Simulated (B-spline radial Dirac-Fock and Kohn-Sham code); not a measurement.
## Db⁺: photoemission with 632 eV photons

System: the Db⁺ ion, configuration [Rn] 5f14 6d2 7s2 (predicted ground configuration).

Method: a relativistic central-field model (Hartree-Slater potential of the initial state, Latter tail, multipole expansion of the photon field, Dirac-Fock thresholds). Computed with a radial atomic solver. The asymmetry parameter β is from the dipole term alone. Kinetic energies are from the vacuum level. Open shells are spread statistically over j, without multiplet splitting.

```tsv
subshell	electrons	binding (eV)	kinetic (eV)	σ (kb)	β
5s	2	589.2	42.85	35.6	-0.30
5p1/2	2	493.6	138.4	37.6	0.81
5p3/2	4	360.7	271.3	136	-0.18
5d3/2	4	220.3	411.7	91.9	-0.58
5d5/2	6	200.6	431.4	167	0.10
5f5/2	6	39.62	592.4	223	0.39
5f7/2	8	36.38	595.6	?	?
6s	2	103.4	528.6	9.73	0.42
6p1/2	2	70.55	561.4	6.34	0.00
6p3/2	4	46.69	585.3	25.3	0.34
6d3/2	0.8	14.68	617.3	1.89	-0.15
6d5/2	1.2	13.74	618.3	2.99	0.50
7s	2	14.96	617.0	1.26	0.55
```

Task: What are σ and β for 5f7/2?

Result: σ = 298 kb, the largest of all subshells and 29 % of the total, and β = 0.47.

Run: 12 s of CPU time on 1 thread of Neoverse-N1 (shared host), peak memory 0.49 GiB.
